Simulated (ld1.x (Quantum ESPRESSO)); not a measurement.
**Pseudopotential generation for scandium: TM, PBE, scalar-relativistic.**

ld1.x (Quantum ESPRESSO) 7.5 was run on this input:

```
&input
   title='Sc', zed=21., rel=1, dft='PBE', iswitch=3,
   config='[Ar] 3d1 4s1 4p0 4f-2',
   nld=4, rlderiv=2.05, eminld=-7.0, emaxld=5.0, deld=0.02
 /
 &inputp
   pseudotype=2, tm=.true., lloc=0,
   nlcc=.true., rcore=1.00,
   file_pseudopw='Sc.UPF', file_wfcaegen='ae.wfc', file_wfcncgen='nc.wfc', file_beta='beta', file_chi='chi'
 /
4
3P  2  1   6.00   0.00  1.90  1.90  0.0
3D  3  2   1.00   0.00  1.40  1.40  0.0
4F  4  3  -2.00  -0.15  1.80  1.80  0.0
3S  1  0   2.00   0.00  1.25  1.25  0.0
 &test
   configts(1)='3s2 3p6 3d1 4s1 4p0'
 /
```

Command:

```bash
ld1.x < Sc.in > Sc.out
```

Resulting log (shortened: banner, matrices, multipoles, cross overlaps and the repeated all-electron block are left out):

```
Program LD1 v.7.5
     --------------------------- All-electron run ----------------------------

     Sc
     scalar relativistic calculation

     atomic number is 21.00
     dft =PBE   lsd =0 sic =0 latt =0  beta=0.20 tr2=1.0E-14
     Exchange-correlation= PBE
                           (   1   4   3   4   0   0   0)
     mesh =1173 r(mesh) = 100.03074 a.u. xmin = -7.00 dx = 0.01250
     1 Ry =  13.60569312 eV, c = 137.03599908

     n l     nl                  e(Ry)          e(Ha)          e(eV)
     1 0     1S 1( 2.00)      -323.7169      -161.8584     -4404.3926
     2 0     2S 1( 2.00)       -35.3774       -17.6887      -481.3345
     2 1     2P 1( 6.00)       -29.0522       -14.5261      -395.2756
     3 0     3S 1( 2.00)        -4.5596        -2.2798       -62.0368
     3 1     3P 1( 6.00)        -2.9855        -1.4928       -40.6203
     3 2     3D 1( 1.00)        -0.7326        -0.3663        -9.9674
     4 0     4S 1( 1.00)        -0.7150        -0.3575        -9.7275
     4 1     4P 1( 0.00)        -0.4645        -0.2323        -6.3204

     final scf error:  5.1E-15 reached in  25 iterations

     Etot =   -1527.608007 Ry,    -763.804003 Ha,  -20784.165754 eV

     Ekin =    1539.240863 Ry,     769.620431 Ha,   20942.438819 eV
     Encl =   -3618.845343 Ry,   -1809.422672 Ha,  -49236.899203 eV
     Eh   =     629.436303 Ry,     314.718151 Ha,    8563.917178 eV
     Exc  =     -77.439829 Ry,     -38.719914 Ha,   -1053.622548 eV

     normalization and overlap integrals

     s(1S/1S) =  1.000000  <r> =   0.0730  <r2> =    0.0072  r(max) =   0.0476
     s(2S/2S) =  1.000000  <r> =   0.3435  <r2> =    0.1396  r(max) =   0.2845
     s(2P/2P) =  1.000000  <r> =   0.3077  <r2> =    0.1169  r(max) =   0.2329
     s(3S/3S) =  1.000000  <r> =   1.0748  <r2> =    1.3326  r(max) =   0.9213
     s(3P/3P) =  1.000000  <r> =   1.1673  <r2> =    1.6054  r(max) =   0.9685
     s(3D/3D) =  1.000000  <r> =   1.7004  <r2> =    3.7951  r(max) =   1.0974
     s(4S/4S) =  1.000000  <r> =   3.3688  <r2> =   12.8924  r(max) =   2.9095
     s(4P/4P) =  1.000000  <r> =   4.1471  <r2> =   19.6051  r(max) =   3.5537

     ------------------------ End of All-electron run ------------------------

     --------------------- Generating NC pseudopotential ---------------------

      Generating local pot.: lloc=0, matching radius rcloc =   1.2500

      Computing core charge for nlcc:

       r > 1.01 : true rho core
       r < 1.01 : rho core = a sin(br)/r    a=   0.40  b=   2.81

      Integrated core pseudo-charge :   1.12

      Wfc   3P  rcut= 1.879  Using Troullier-Martins method

      Wfc   3D  rcut= 1.392  Using Troullier-Martins method

      Wfc   4F  rcut= 1.787  Using Troullier-Martins method

     ------------------- End of pseudopotential generation -------------------

     Computing logarithmic derivative in   2.03755
     Computing logarithmic derivative in   2.03755
     Computing the partial wave expansion
       no projector for channel:   0
     R is outside the sphere for l=    1 j= 0.00
     R is outside the sphere for l=    2 j= 0.00
     R is outside the sphere for l=    3 j= 0.00

     ---------------------- Testing the pseudopotential ----------------------

     Sc
     scalar relativistic calculation

     atomic number is 21.00   valence charge is 11.00
     dft =PBE   lsd =0 sic =0 latt =0  beta=0.20 tr2=1.0E-14
     mesh =1173 r(mesh) = 100.03074 xmin = -7.00 dx = 0.01250

     n l     nl             e AE (Ry)        e PS (Ry)    De AE-PS (Ry)
     1 0     3S   1( 2.00)       -4.55962       -4.55965        0.00003
     2 1     3P   1( 6.00)       -2.98553       -2.98553        0.00000
     3 2     3D   1( 1.00)       -0.73259       -0.73258       -0.00001
     2 0     4S   1( 1.00)       -0.71496       -0.72338        0.00843  !
     3 1     4P   1( 0.00)       -0.46454       -0.46630        0.00176

     eps = 6.2E-15  iter = 17

     Etot =   -1527.608007 Ry,    -763.804003 Ha,  -20784.165754 eV
     Etotps =   -93.197794 Ry,     -46.598897 Ha,   -1268.020587 eV

     Ekin =      35.429687 Ry,      17.714843 Ha,     482.045445 eV
     Encl =    -175.854700 Ry,     -87.927350 Ha,   -2392.625088 eV
     Ehrt =      67.610190 Ry,      33.805095 Ha,     919.883494 eV
     Ecxc =     -12.255664 Ry,      -6.127832 Ha,    -166.746803 eV
     (Ecc =      -0.347981 Ry,      -0.173991 Ha,      -4.734529 eV)
     Epseu=      -8.127306 Ry,      -4.063653 Ha,    -110.577635 eV

     ---------------------- End of pseudopotential test ----------------------
```

ld1.x takes every shell without a wave as core, so the model core holds the 4s electrons as well and exchange and correlation see them twice. This cancels in the reference configuration, but the file is broken for other ones, and its errors say nothing about a proper core correction.

Generation and configuration tests took about 1.3 s on one core of a shared server CPU.
